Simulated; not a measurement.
`[NH2][Y]([OH])[F]` + HCl → `[OH][Y]([F])[Cl]` + NH₃ at 700 K and 1 bar (ligand exchange at a Y–N bond).

Isolated molecules relaxed with PBE0-D4/def2-TZVP; ΔE leaves out vibrations. CCSD(T)/CBS is the MP2 limit (def2-TZVPP, def2-QZVPP) plus CCSD(T) − MP2 in def2-TZVPP, frozen cores. This one scheme is used for every species. Elements past krypton have def2 core potentials. For Y outer-core shells are correlated without core-valence functions, which leaves a few kJ/mol of doubt a bond. Each species was taken in one conformer, which may not be the lowest.

```json
{"species": "`[NH2][Y]([OH])[F]`", "CCSD(T)/CBS energy (Eh)": "-269.91757", "H − E (kJ/mol)": "168.1", "S (J/(mol·K))": "449.3"}
{"species": "HCl", "CCSD(T)/CBS energy (Eh)": "-460.38127", "H − E (kJ/mol)": "38.4", "S (J/(mol·K))": "211.8"}
{"species": "`[OH][Y]([F])[Cl]`", "CCSD(T)/CBS energy (Eh)": "-673.84260", "H − E (kJ/mol)": "96.1", "S (J/(mol·K))": "431.9"}
{"species": "NH₃", "CCSD(T)/CBS energy (Eh)": "-56.50880", "H − E (kJ/mol)": "116.9", "S (J/(mol·K))": "226.5"}
```

H − E and S are ideal-gas, rigid-rotor, harmonic terms from PBE0-D4/def2-TZVP, for one conformer and one mirror image of each species. 1 Eh = 2625.50 kJ/mol, R = 8.31446 J/(mol·K).

**Question.** By hand: ΔE, ΔH, ΔS and ΔG.

**Answer.** ΔE = (-673.84260) + (-56.50880) − (-269.91757) − (-460.38127) = -0.05256 Eh = -138.0 kJ/mol. Δ(H − E) = 96.1 + 116.9 − 168.1 − 38.4 = 6.5, so ΔH = -131.5 kJ/mol. ΔS = 431.9 + 226.5 − 449.3 − 211.8 = -2.7 J/(mol·K). ΔG = -131.5 − 700 × (-2.7)/1000 = -129.6 kJ/mol.

**Question.** By hand: the equilibrium constant, and the temperature at which ΔG would vanish if ΔH and ΔS stayed fixed.

**Answer.** log₁₀ K = −ΔG/(RT ln 10) = 9.7. ΔG = 0 at ΔH/ΔS = 48704 K, far beyond where these terms or the molecules hold.

The number of gas molecules stays the same, so ΔS is small and ΔH decides. A doubt of 5 kJ/mol in ΔE shifts log₁₀ K by 0.4 here. Other conformers and mirror images would add mixing entropy, several J/(mol·K) or more a flexible species. Modes under 60 cm⁻¹, often nearly free rotors, make the harmonic entropy too high. These are equilibria of isolated gas molecules and say nothing of rates. Largest T1 diagnostic: 0.014 (customary marks: 0.02 for closed shells, 0.045 for open ones).

Wall times of runs on species here (2 to 7 atoms): PBE0-D4/def2-TZVPP single point (4 runs), 0.2 to 3.9 s each on 2 to 4 threads; CCSD(T)/def2-TZVPP single point (4 runs), 0.25 to 34 s each on 2 to 4 threads, plus one NVIDIA H100 GPU for one of the runs; MP2/def2-QZVPP single point, 4.1 s on 4 threads; CCSD(T)/def2-QZVPP single point (3 runs), 0.95 to 10 s each on 2 threads, plus one NVIDIA H100 GPU for one of the runs; PBE0-D4/def2-TZVP relaxation (4 runs), 0.65 to 54 s each on 2 to 4 threads; PBE0-D4/def2-TZVP vibrational analysis (4 runs), 1.5 s to 2.1 min each on 2 to 4 threads. The processor was AMD EPYC 7R13 (where recorded). Some hosts and some GPUs were shared, and the program was a development build.
